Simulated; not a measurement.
Results of the Gaussian-basis code of the program.

Basis-set series for CClF$_{2}$GeN, SMILES `N#[C][Ge]([F])([F])[Cl]`. Total charge 0; spin multiplicity 1. Geometry: relaxed with PBE0-D4/def2-TZVP.

```json
{"functional": "PBE0-D4", "basis": "def2-SVP", "functions": "106", "energy (Eh)": "-2828.49970", "HOMO (eV)": "-10.56", "LUMO (eV)": "-1.49"}
{"functional": "PBE0-D4", "basis": "def2-QZVPP", "functions": "387", "energy (Eh)": "-2829.35753", "HOMO (eV)": "-10.68", "LUMO (eV)": "-1.71"}
{"functional": "ωB97M-V", "basis": "def2-SVP", "functions": "106", "energy (Eh)": "-2829.00613", "HOMO (eV)": "-12.81", "LUMO (eV)": "0.76"}
{"functional": "ωB97M-V", "basis": "def2-QZVPP", "functions": "387", "energy (Eh)": "-2829.86500", "HOMO (eV)": "-12.99", "LUMO (eV)": "0.39"}
```

(1) Give the rows for def2-TZVPP. (Best estimate.)

## Answers

(1) The calculation gave: 
| functional | basis | functions | energy (Eh) | HOMO (eV) | LUMO (eV) |
| --- | --- | --- | --- | --- | --- |
| PBE0-D4 | def2-TZVPP | 214 | -2829.28299 | -10.66 | -1.65 |
| ωB97M-V | def2-TZVPP | 214 | -2829.79387 | -12.96 | 0.53 |

Positive LUMOs are unbound and depend on the basis. Scalar relativity is left out up to krypton.

Wall times of runs on this molecule (6 atoms): PBE0-D4/def2-SVP single point, 0.7 s; wB97M-V/def2-SVP single point, 1.9 s; B97M-V/def2-TZVPP single point, 2.5 s; wB97M-V/def2-TZVPP single point, 4.6 s; wB97M-V/def2-QZVPP single point, 8 s; PBE0-D4/def2-TZVP vibrational analysis, 58 s. They ran on 4 threads of Intel Xeon 6975P-C. The hosts were shared, and the program was a development build.
